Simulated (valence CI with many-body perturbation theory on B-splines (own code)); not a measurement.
# From CI to CI+MBPT in Bk⁸⁴⁺

Calculated by relativistic CI+MBPT: three valence electrons over a frozen Dirac-Fock core [Ne], a basis of 11 s, 11 p, 9 d, 7 f, 5 g, 2 h, 1 i functions for each j, with the one-electron correlation potential Σ1, the two-electron term Σ2, the three-electron term Σ3, Breit, model QED; selected CI, second order for the rest (own B-spline code, finite nucleus).

No measured spectrum was set against this ion. As an estimate, large intervals hold to a few tenths of a per cent, small ones and those within an open d or f shell to about a per cent.

Each rung adds one term. CI alone is the Dirac-Coulomb CI over the frozen core; QED comes last and gives the full result, which names the levels. Energies are above (3s^2 3p1/2) J=1/2 on the same rung, in eV.

Levels are named by their leading jj configuration (3d3/2^4 stands for four electrons in 3d with j = 3/2), which in mixed levels can hold well under half, so a name can repeat and another be missing. Letters in brackets count levels of one name in rising energy.

```
                     Level  CI alone    + Σ1    + Σ2    + Σ3  + Breit    Full
        (3s 3p1/2^2) J=1/2     267.2   266.8   266.6   266.7    278.8   266.7
        (3s^2 3p3/2) J=3/2    1398.4  1398.8  1399.0  1399.0   1383.7  1384.0
(3s 3p1/2 3p3/2) J=3/2 [a]    1619.2  1619.3  1619.7  1619.8   1615.9  1604.4
    (3s 3p1/2 3p3/2) J=5/2    1648.3  1648.4  1648.6  1648.6   1642.8  1631.3
(3s 3p1/2 3p3/2) J=3/2 [b]    1670.3  1670.4  1670.4  1670.4   1662.1  1653.3
    (3s 3p1/2 3p3/2) J=1/2    1689.8  1689.9  1689.5  1689.5   1685.9  1674.3
        (3s^2 3d3/2) J=3/2    1742.1  1742.2  1741.5  1741.5   1729.0  1723.0
(3s 3p1/2 3d3/2) J=3/2 [a]    1917.6  1917.3  1917.5  1917.5   1914.0  1898.4
     (3p1/2^2 3p3/2) J=3/2    1944.2  1943.8  1943.6  1943.6   1946.5  1926.2
    (3s 3p1/2 3d3/2) J=5/2    1949.6  1949.3  1949.3  1949.3   1942.7  1927.8
    (3s 3p1/2 3d3/2) J=1/2    1988.3  1988.1  1987.5  1987.5   1983.3  1968.5
(3s 3p1/2 3d3/2) J=3/2 [b]    2007.0  2006.7  2006.0  2006.0   2004.4  1987.1
        (3s^2 3d5/2) J=5/2    2011.9  2012.3  2012.0  2012.0   1989.6  1987.2
(3s 3p1/2 3d5/2) J=5/2 [a]    2237.8  2237.9  2237.8  2237.7   2227.1  2212.9
     (3p1/2^2 3d3/2) J=3/2    2240.8  2240.1  2239.6  2239.6   2247.0  2220.2
    (3s 3p1/2 3d5/2) J=7/2    2263.1  2263.1  2262.8  2262.8   2249.7  2235.5
(3s 3p1/2 3d5/2) J=5/2 [b]    2276.1  2276.1  2275.9  2275.8   2264.1  2249.8
    (3s 3p1/2 3d5/2) J=3/2    2278.9  2278.9  2278.4  2278.4   2268.4  2254.0
     (3p1/2^2 3d5/2) J=5/2    2556.0  2555.6  2554.9  2554.9   2555.7  2529.5
        (3s 3p3/2^2) J=5/2    3034.1  3034.6  3035.0  3035.0   3014.9  3003.6
        (3s 3p3/2^2) J=1/2    3086.6  3087.1  3087.2  3087.2   3068.9  3057.6
        (3s 3p3/2^2) J=3/2    3098.0  3098.5  3098.3  3098.3   3079.0  3067.8
(3s 3p3/2 3d3/2) J=5/2 [a]    3314.8  3314.9  3315.2  3315.2   3299.4  3281.2
     (3p1/2 3p3/2^2) J=3/2    3327.7  3327.8  3327.8  3327.8   3315.9  3295.7
(3s 3p3/2 3d3/2) J=1/2 [a]    3344.9  3345.1  3345.2  3345.1   3327.5  3312.3
(3s 3p3/2 3d3/2) J=3/2 [a]    3348.8  3348.9  3348.9  3348.9   3331.6  3314.8
     (3p1/2 3p3/2^2) J=1/2    3355.1  3355.2  3355.2  3355.2   3343.0  3322.9
    (3s 3p3/2 3d3/2) J=7/2    3360.0  3360.1  3360.2  3360.2   3337.4  3322.9
(3s 3p3/2 3d3/2) J=5/2 [b]    3363.6  3363.7  3363.5  3363.5   3346.1  3328.5
(3s 3p3/2 3d3/2) J=3/2 [b]    3403.1  3403.3  3402.7  3402.7   3383.0  3367.8
(3s 3p3/2 3d3/2) J=5/2 [c]    3418.7  3418.9  3418.2  3418.2   3399.0  3382.8
```

**Question.** How does the ionisation energy move along the ladder, and which term matters most?

**Answer.** CI alone 13328, + Σ1 13330, + Σ2 13330, + Σ3 13330, + Breit 13302, + QED 13299 eV. The largest step is Breit, -28 eV. NIST lists 13300 ± 200 eV (theoretical).

The calculation behind this needed 1.7 min (wall time) on one thread of Arm Neoverse V1. The host was shared with other jobs, which can slow a run.
